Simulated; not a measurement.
Species: the germanium ion Ge4+. Configuration: [Ar] 3d9 4d1 (not the ground configuration).

Method: scalar-relativistic Kohn-Sham, exchange-only r2SCAN, spin-polarised, spherical densities, finite nucleus; open shells are filled with parallel spins first; meta-GGA in the generalised Kohn-Sham scheme; Fermi nuclear charge, rms radius 4.0742 fm; computed with a radial shooting solver on a logarithmic mesh with Libxc functionals.

Energy parts (eV):
total: -56922.387
kinetic: 57993.992
electron-nucleus: -135487.155
Hartree: 22652.200
exchange: -2081.424

Orbitals (lengths in bohr, moments of r in powers of bohr):
| orbital | occ. | eigenvalue (eV) | <1/r> |
|---|---|---|---|
| 1s up | 1 | -11059.38 | 32.38 |
| 1s down | 1 | -11059.38 | 32.38 |
| 2s up | 1 | -1451.041 | 7.123 |
| 2s down | 1 | -1449.772 | 7.128 |
| 2p up | 3 | -1274.062 | 6.967 |
| 2p down | 3 | -1273.114 | 6.971 |
| 3s up | 1 | -238.3545 | 2.307 |
| 3s down | 1 | -236.3035 | 2.302 |
| 3p up | 3 | -183.0776 | 2.158 |
| 3p down | 3 | -181.0176 | 2.152 |
| 3d up | 5 | -92.7300 | 1.862 |
| 3d down | 4 | -90.5562 | 1.856 |
| 4d up | 1 | -28.6810 | 0.5062 |

The highest occupied level is 4d up at -28.681 eV. The spin density at the nucleus is -0.285 e/bohr^3 (1s 0.000, 2s -1.682, 3s 1.396). Summed over all electrons, <r^2> = 16.75 bohr^2, which gives a Langevin (diamagnetic) susceptibility term of -13.3 x 10^-6 cm^3/mol.

Timing: the calculation behind this took 0.11 s of wall time on one thread (processor not recorded).
